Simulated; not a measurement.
Results of a calculation; reference values are marked as such.
H, configuration 1s1. Code: a radial shooting solver on a logarithmic mesh with Libxc functionals. Model: Dirac Kohn-Sham, exchange-only B88, spin-unpolarised, spherical densities, point nucleus.

Normalised radial functions P(r) = r R(r) (large component), r in bohr:

r,1s1/2
0.05034,0.0932
0.0586,0.1076
0.06877,0.1250
0.08006,0.1438
0.0932,0.1651
0.1094,0.1904
0.1273,0.2176
0.1494,0.2495
0.174,0.2830
0.2025,0.3198
0.2376,0.3618
0.2767,0.4043
0.3221,0.4489
0.378,0.4971
0.44,0.5427
0.5122,0.5865
0.6011,0.6284
0.6998,0.6618
0.8212,0.6873
0.956,0.6997
1.113,0.6982
1.306,0.6797
1.52,0.6452
1.77,0.5948
2.077,0.5266
2.418,0.4512
2.815,0.3703
3.304,0.2851
3.846,0.2100
4.513,0.1419
5.254,0.0906
6.117,0.0531

1s1/2: eigenvalue -5.999 eV, 0 radial nodes, <r> = 1.65 bohr, 90 % of the charge inside 2.99 bohr.

The calculation behind this took 0.04 s (wall time) on one thread (processor not recorded).
